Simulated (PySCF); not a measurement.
PySCF job for Si(H)2(OH)(SMe) (CH6OSSi), SMILES CS[SiH2]O, PBE0/def2-TZVP. Geometry: PBE0-D3(BJ)/def2-SVP. Other conformers were not sampled.

```python
import numpy as np
from pyscf import gto, scf, dft, lo
from pyscf.data import radii
from pyscf.prop.polarizability import rks as pol

mol = gto.M(
    atom='''
    Si    0.91295087   -0.29749953   -0.52901683
    O     1.83747188   -0.67266410    0.80231976
    S    -0.78723678    0.94374495   -0.16424918
    C    -1.97207521   -0.28104890    0.48372515
    H     0.40660382   -1.55354352   -1.16718922
    H     1.79686335    0.48920057   -1.42299597
    H     1.44842298   -1.25638819    1.45946111
    H    -2.04582281   -1.15622977   -0.17798633
    H    -1.70690136   -0.60339175    1.50044739
    H    -2.95201346    0.21303287    0.52157677
    ''',
    basis='def2-TZVP',
    charge=0,
    spin=0,
    max_memory=1600,
    verbose=4,
)
mf = dft.RKS(mol, xc='pbe0').density_fit(auxbasis='def2-universal-jkfit')
mf.grids.level = 3
mf.conv_tol = 1e-10
mf.max_cycle = 100
mf.kernel()
mf.analyze()

# [left out here: the lines that compute and print the populations, bond orders and multipoles]
```

Output:

```
PySCF version 2.14.0

[INPUT] verbose = 4
[INPUT] num. atoms = 10
[INPUT] num. electrons = 50
[INPUT] charge = 0
[INPUT] spin (= nelec alpha-beta = 2S) = 0
[INPUT] symmetry False subgroup None
[INPUT] Mole.unit = angstrom
[INPUT] Symbol           X                Y                Z      unit          X                Y                Z       unit  Magmom
[INPUT]  1 Si     0.912950870000  -0.297499530000  -0.529016830000 AA    1.725227109483  -0.562192633887  -0.999696923986 Bohr   0.0
[INPUT]  2 O      1.837471880000  -0.672664100000   0.802319760000 AA    3.472318614790  -1.271150922827   1.516164610727 Bohr   0.0
[INPUT]  3 S     -0.787236780000   0.943744950000  -0.164249180000 AA   -1.487661909384   1.783419486941  -0.310385966384 Bohr   0.0
[INPUT]  4 C     -1.972075210000  -0.281048900000   0.483725150000 AA   -3.726682043944  -0.531105448610   0.914108053064 Bohr   0.0
[INPUT]  5 H      0.406603820000  -1.553543520000  -1.167189220000 AA    0.768369861002  -2.935771775393  -2.205667961345 Bohr   0.0
[INPUT]  6 H      1.796863350000   0.489200570000  -1.422995970000 AA    3.395579614768   0.924455097281  -2.689072659660 Bohr   0.0
[INPUT]  7 H      1.448422980000  -1.256388190000   1.459461110000 AA    2.737122744726  -2.374229585238   2.757981787354 Bohr   0.0
[INPUT]  8 H     -2.045822810000  -1.156229770000  -0.177986330000 AA   -3.866044810288  -2.184957602369  -0.336345417616 Bohr   0.0
[INPUT]  9 H     -1.706901360000  -0.603391750000   1.500447390000 AA   -3.225576092048  -1.140245153322   2.835434631418 Bohr   0.0
[INPUT] 10 H     -2.952013460000   0.213032870000   0.521576770000 AA   -5.578496955430   0.402573779830   0.985637248235 Bohr   0.0

nuclear repulsion = 224.139477206082
number of shells = 72
number of NR pGTOs = 266
number of NR cGTOs = 172
basis = def2-TZVP
ecp = {}


[settings echo left out]
init E= -804.458265561677
  HOMO = -0.293134974412922  LUMO = -0.0490262478112935  gap/eV = 6.64254
cycle= 1 E= -804.274094929983  delta_E= 0.184  |g|= 0.728  |ddm|= 2.27
  HOMO = -0.189515182667061  LUMO = 0.0162037042032621  gap/eV = 5.59790
cycle= 2 E= -804.107404848133  delta_E= 0.167  |g|= 1.19  |ddm|= 1.17
  HOMO = -0.245978221817843  LUMO = -0.00105826541876165  gap/eV = 6.66461
cycle= 3 E= -804.368967602955  delta_E= -0.262  |g|= 0.0915  |ddm|= 0.823
  HOMO = -0.266079140520582  LUMO = -0.000245135081503472  gap/eV = 7.23371
cycle= 4 E= -804.370694804769  delta_E= -0.00173  |g|= 0.0391  |ddm|= 0.107
  HOMO = -0.259599055639889  LUMO = 0.000727882013965475  gap/eV = 7.08386
cycle= 5 E= -804.371067567796  delta_E= -0.000373  |g|= 0.0072  |ddm|= 0.0382
  HOMO = -0.259743453786243  LUMO = 0.000896716503419397  gap/eV = 7.09238
cycle= 6 E= -804.371079513038  delta_E= -1.19e-05  |g|= 0.00262  |ddm|= 0.00764
  HOMO = -0.259804660755499  LUMO = 0.000807113197170968  gap/eV = 7.09161
cycle= 7 E= -804.371081445098  delta_E= -1.93e-06  |g|= 0.000505  |ddm|= 0.00244
  HOMO = -0.259721090137297  LUMO = 0.000820769805975217  gap/eV = 7.08971
cycle= 8 E= -804.371081500806  delta_E= -5.57e-08  |g|= 0.000221  |ddm|= 0.000547
  HOMO = -0.259730397315423  LUMO = 0.000825616183059811  gap/eV = 7.09009
cycle= 9 E= -804.371081512929  delta_E= -1.21e-08  |g|= 4.65e-05  |ddm|= 0.000161
  HOMO = -0.259736308295828  LUMO = 0.000821825108369177  gap/eV = 7.09015
cycle= 10 E= -804.371081513448  delta_E= -5.2e-10  |g|= 1.16e-05  |ddm|= 4.04e-05
  HOMO = -0.259735770287975  LUMO = 0.000822703972679799  gap/eV = 7.09016
cycle= 11 E= -804.371081513489  delta_E= -4.09e-11  |g|= 2.03e-06  |ddm|= 1.02e-05
  HOMO = -0.259735880326794  LUMO = 0.000822568285743858  gap/eV = 7.09016
Extra cycle  E= -804.371081513487  delta_E= 1.82e-12  |g|= 1.72e-06  |ddm|= 3.11e-06
converged SCF energy = -804.371081513487
**** SCF Summaries ****
Total Energy =                        -804.371081513487411
Nuclear Repulsion Energy =             224.139477206081551
One-electron Energy =                -1556.516538060441462
Two-electron Energy =                  528.005979340872614
Two-electron Coulomb Energy =          590.547997369748600
DFT Exchange-Correlation Energy =      -62.542018028875994
HOMO-LUMO gap [eV] =                     7.090156525968093
**** MO energy ****
MO #1   energy= -89.013479044846   occ= 2
MO #2   energy= -66.2759585658171  occ= 2
MO #3   energy= -19.2145989891286  occ= 2
MO #4   energy= -10.2611939516254  occ= 2
MO #5   energy= -7.99350131465497  occ= 2
MO #6   energy= -5.92979370972473  occ= 2
MO #7   energy= -5.92613527603866  occ= 2
MO #8   energy= -5.92249698016697  occ= 2
MO #9   energy= -5.35227137325777  occ= 2
MO #10  energy= -3.68688668739249  occ= 2
MO #11  energy= -3.68631652540409  occ= 2
MO #12  energy= -3.68516285851621  occ= 2
MO #13  energy= -1.03594436960574  occ= 2
MO #14  energy= -0.8012359452105   occ= 2
MO #15  energy= -0.664459412414324 occ= 2
MO #16  energy= -0.575873900127966 occ= 2
MO #17  energy= -0.489094931255478 occ= 2
MO #18  energy= -0.450652439206646 occ= 2
[...]
MO #170 energy= 19.0403852385896   occ= 0
MO #171 energy= 22.1689340370689   occ= 0
MO #172 energy= 43.5581770461891   occ= 0
 ** Mulliken pop on meta-lowdin orthogonal AOs  **
 ** Mulliken pop  **
pop of  0 Si 1s           1.99999
pop of  0 Si 2s           1.99972
pop of  0 Si 3s           1.00980
pop of  0 Si 4s           0.00558
pop of  0 Si 5s           0.00024
pop of  0 Si 2px          1.99989
pop of  0 Si 2py          1.99989
pop of  0 Si 2pz          1.99989
pop of  0 Si 3px          0.68165
pop of  0 Si 3py          0.78917
pop of  0 Si 3pz          0.60728
pop of  0 Si 4px          0.01282
pop of  0 Si 4py          0.01232
pop of  0 Si 4pz          0.00966
pop of  0 Si 5px          0.00088
pop of  0 Si 5py          0.00040
pop of  0 Si 5pz          0.00138
pop of  0 Si 6px          0.00006
pop of  0 Si 6py          0.00004
pop of  0 Si 6pz          0.00010
pop of  0 Si 3dxy         0.01195
pop of  0 Si 3dyz         0.01444
pop of  0 Si 3dz^2        0.01159
pop of  0 Si 3dxz         0.01286
pop of  0 Si 3dx2-y2      0.00611
pop of  0 Si 4dxy         0.00317
pop of  0 Si 4dyz         0.00195
pop of  0 Si 4dz^2        0.00113
pop of  0 Si 4dxz         0.00272
pop of  0 Si 4dx2-y2      0.00156
pop of  0 Si 4f-3         0.00084
pop of  0 Si 4f-2         0.00134
pop of  0 Si 4f-1         0.00043
pop of  0 Si 4f+0         0.00065
pop of  0 Si 4f+1         0.00077
pop of  0 Si 4f+2         0.00042
pop of  0 Si 4f+3         0.00035
pop of  1 O 1s            1.99996
pop of  1 O 2s            1.64266
pop of  1 O 3s            0.00295
pop of  1 O 4s            0.00125
pop of  1 O 5s            0.00012
pop of  1 O 2px           1.77203
pop of  1 O 2py           1.73670
pop of  1 O 2pz           1.56315
pop of  1 O 3px           0.00425
pop of  1 O 3py           0.00540
pop of  1 O 3pz           0.00469
pop of  1 O 4px           0.00112
pop of  1 O 4py           0.00054
pop of  1 O 4pz           0.00128
pop of  1 O 3dxy          0.00321
pop of  1 O 3dyz          0.00183
pop of  1 O 3dz^2         0.00108
pop of  1 O 3dxz          0.00401
pop of  1 O 3dx2-y2       0.00228
pop of  1 O 4dxy          0.00028
pop of  1 O 4dyz          0.00017
pop of  1 O 4dz^2         0.00023
pop of  1 O 4dxz          0.00043
pop of  1 O 4dx2-y2       0.00026
pop of  1 O 4f-3          0.00001
pop of  1 O 4f-2          0.00032
pop of  1 O 4f-1          0.00030
pop of  1 O 4f+0          0.00014
pop of  1 O 4f+1          0.00020
pop of  1 O 4f+2          0.00018
pop of  1 O 4f+3          0.00003
pop of  2 S 1s            1.99999
pop of  2 S 2s            1.99974
pop of  2 S 3s            1.71088
pop of  2 S 4s            0.00256
pop of  2 S 5s            0.00019
pop of  2 S 2px           1.99988
pop of  2 S 2py           1.99990
pop of  2 S 2pz           1.99992
pop of  2 S 3px           1.21692
pop of  2 S 3py           1.45065
pop of  2 S 3pz           1.75116
pop of  2 S 4px           0.00638
pop of  2 S 4py           0.00178
pop of  2 S 4pz           0.00349
pop of  2 S 5px           0.00073
pop of  2 S 5py           0.00051
pop of  2 S 5pz           0.00042
pop of  2 S 6px           0.00024
pop of  2 S 6py           0.00014
pop of  2 S 6pz           0.00013
pop of  2 S 3dxy          0.01268
pop of  2 S 3dyz          0.00538
pop of  2 S 3dz^2         0.00559
pop of  2 S 3dxz          0.00302
pop of  2 S 3dx2-y2       0.00399
pop of  2 S 4dxy          0.00059
pop of  2 S 4dyz          0.00027
pop of  2 S 4dz^2         0.00025
pop of  2 S 4dxz          0.00038
pop of  2 S 4dx2-y2       0.00037
pop of  2 S 4f-3          0.00046
pop of  2 S 4f-2          0.00039
pop of  2 S 4f-1          0.00028
pop of  2 S 4f+0          0.00036
pop of  2 S 4f+1          0.00053
pop of  2 S 4f+2          0.00019
pop of  2 S 4f+3          0.00004
pop of  3 C 1s            1.99991
pop of  3 C 2s            1.07687
pop of  3 C 3s            0.00253
pop of  3 C 4s            0.00183
pop of  3 C 5s            0.00007
pop of  3 C 2px           1.08732
pop of  3 C 2py           1.07963
pop of  3 C 2pz           1.13284
pop of  3 C 3px           0.00205
pop of  3 C 3py           0.00188
pop of  3 C 3pz           0.00190
pop of  3 C 4px           0.00045
pop of  3 C 4py           0.00081
pop of  3 C 4pz           0.00044
pop of  3 C 3dxy          0.00195
pop of  3 C 3dyz          0.00159
pop of  3 C 3dz^2         0.00165
pop of  3 C 3dxz          0.00140
pop of  3 C 3dx2-y2       0.00075
pop of  3 C 4dxy          0.00010
pop of  3 C 4dyz          0.00017
pop of  3 C 4dz^2         0.00017
pop of  3 C 4dxz          0.00011
pop of  3 C 4dx2-y2       0.00034
pop of  3 C 4f-3          0.00061
pop of  3 C 4f-2          0.00029
pop of  3 C 4f-1          0.00054
pop of  3 C 4f+0          0.00048
pop of  3 C 4f+1          0.00021
pop of  3 C 4f+2          0.00016
pop of  3 C 4f+3          0.00012
pop of  4 H 1s            1.11347
pop of  4 H 2s            0.00345
pop of  4 H 3s            0.00149
pop of  4 H 2px           0.00065
pop of  4 H 2py           0.00322
pop of  4 H 2pz           0.00080
pop of  5 H 1s            1.08134
pop of  5 H 2s            0.00430
pop of  5 H 3s            0.00061
pop of  5 H 2px           0.00175
pop of  5 H 2py           0.00135
pop of  5 H 2pz           0.00150
pop of  6 H 1s            0.63126
pop of  6 H 2s            0.00702
pop of  6 H 3s            0.00601
pop of  6 H 2px           0.00144
pop of  6 H 2py           0.00135
pop of  6 H 2pz           0.00103
pop of  7 H 1s            0.86360
pop of  7 H 2s            0.00441
pop of  7 H 3s            0.00254
pop of  7 H 2px           0.00010
pop of  7 H 2py           0.00046
pop of  7 H 2pz           0.00037
pop of  8 H 1s            0.86809
pop of  8 H 2s            0.00444
pop of  8 H 3s            0.00247
pop of  8 H 2px           0.00016
pop of  8 H 2py           0.00009
pop of  8 H 2pz           0.00069
pop of  9 H 1s            0.84895
pop of  9 H 2s            0.00472
pop of  9 H 3s            0.00249
pop of  9 H 2px           0.00058
pop of  9 H 2py           0.00018
pop of  9 H 2pz           0.00003
 [note: PySCF takes these on meta-Lowdin orbitals]
 ** Mulliken atomic charges  **
charge of    0Si =      0.79695
charge of    1O =     -0.75103
charge of    2S =     -0.18035
charge of    3C =     -0.39916
charge of    4H =     -0.12307
charge of    5H =     -0.09085
charge of    6H =      0.35188
charge of    7H =      0.12852
charge of    8H =      0.12405
charge of    9H =      0.14305
Dipole moment(X, Y, Z, Debye): -1.51159, -1.97773,  0.94783
Mulliken charges [ 0.3808 -0.5185 -0.2043 -0.3621 -0.0439 -0.0151  0.32    0.1491  0.1389
  0.1551] spin [0. 0. 0. 0. 0. 0. 0. 0. 0. 0.]
lowdin charges [-0.1025 -0.1415  0.3444 -0.5306 -0.0468 -0.0329  0.1745  0.1109  0.107
  0.1175] spin [0. 0. 0. 0. 0. 0. 0. 0. 0. 0.]
meta_lowdin charges [ 0.7969 -0.751  -0.1804 -0.3992 -0.1231 -0.0909  0.3519  0.1285  0.1241
  0.1431] spin [0. 0. 0. 0. 0. 0. 0. 0. 0. 0.]
IAO charges [ 0.9201 -0.8002 -0.1812 -0.5092 -0.1589 -0.1229  0.3701  0.1568  0.1526
  0.1728] spin [0. 0. 0. 0. 0. 0. 0. 0. 0. 0.]
bond order Si1-O2: Mayer 1.188, Wiberg (Lowdin) 1.704
bond order Si1-S3: Mayer 1.180, Wiberg (Lowdin) 1.572
bond order Si1-C4: Mayer 0.023, Wiberg (Lowdin) 0.175
bond order S3-C4: Mayer 1.024, Wiberg (Lowdin) 1.462
bond order Si1-H5: Mayer 0.922, Wiberg (Lowdin) 0.932
bond order Si1-H6: Mayer 0.948, Wiberg (Lowdin) 0.941
bond order Si1-H7: Mayer 0.031, Wiberg (Lowdin) 0.110
bond order O2-H7: Mayer 0.879, Wiberg (Lowdin) 1.025
bond order C4-H8: Mayer 0.954, Wiberg (Lowdin) 0.937
bond order C4-H9: Mayer 0.957, Wiberg (Lowdin) 0.944
bond order C4-H10: Mayer 0.955, Wiberg (Lowdin) 0.934
dipole / D [-1.5116 -1.9777  0.9478] traceless quadrupole (Buckingham) / D A [[-1.4225  1.2733 -2.9595]
 [ 1.2733 -0.3333 -3.4426]
 [-2.9595 -3.4426  1.7558]]
ESP charges [ 0.3438 -0.5786 -0.1828 -0.4848 -0.0654 -0.0041  0.4191  0.1606  0.1799
  0.2123]
Isotropic polarizability 60.5435110218
Polarizability anisotropy 16.156850758
 [note: both in bohr^3. This anisotropy is taken from the diagonal elements alone, so it depends on the axes; the rotation-invariant anisotropy also counts the off-diagonal elements (xy -2.24, xz -6.34, yz -1.47) and is larger]
```

The calculation finished and met its thresholds.
